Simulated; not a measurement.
CH8GeOSi, SMILES `O[SiH2][CH2][GeH3]`. The species carries charge 0 and has multiplicity 1.

```
atom   x (Å)   y (Å)   z (Å)
  O1   0.656   0.904  -1.836
 Si2  -0.263  -0.396  -1.397
  C3  -0.792  -0.313   0.386
 Ge4   0.662   0.157   1.616
  H5   0.221   1.751  -1.936
  H6  -1.463  -0.501  -2.277
  H7   0.612  -1.576  -1.604
  H8  -1.599   0.414   0.518
  H9  -1.189  -1.290   0.681
 H10   1.027   1.642   1.457
 H11   0.222  -0.090   3.071
 H12   1.904  -0.701   1.321
```

What are the harmonic wavenumbers in cm⁻¹ at PBE0-D4/def2-TZVP (finite differences of forces, unscaled)? (An estimate is asked.)

Computed: 53, 103, 121, 160, 277, 465, 502, 526, 642, 690, 726, 788, 829, 847, 882, 889, 894, 924, 956, 1020, 1063, 1393, 2142, 2154, 2158, 2189, 2241, 3060, 3116, 3932.

Is this a minimum?

Yes, all 30 modes are real.

Give the ideal-gas thermochemistry at 298.15 K and 1 bar (rigid rotor, harmonic oscillator; point group C1, symmetry number 1).

Zero-point energy 213.8 kJ/mol; H(298) − E = 236.6 kJ/mol; entropy 367.2 J/(mol·K), of which translation 170.2, rotation 114.6, vibration 82.4; G(298) − E = 127.1 kJ/mol. Modes under 100 cm⁻¹ are hindered rotations or soft bends, so the harmonic entropy is rough.

And at 400, 500, 600, 800 and 1000 K?


| T (K) | H − E (kJ/mol) | S (J/mol/K) | G − E (kJ/mol) |
| --- | --- | --- | --- |
| 400 | 250.3 | 406.6 | 87.7 |
| 500 | 266.1 | 441.7 | 45.3 |
| 600 | 283.7 | 473.8 | -0.5 |
| 800 | 323.0 | 530.0 | -101.1 |
| 1000 | 366.2 | 578.2 | -212.0 |

Wall times of runs on this molecule (12 atoms): PBE0-D4/def2-TZVP relaxation, 78 s; PBE0-D4/def2-TZVP vibrational analysis, 4.9 min. They ran on 4 threads (processor not recorded). The program was a development build.
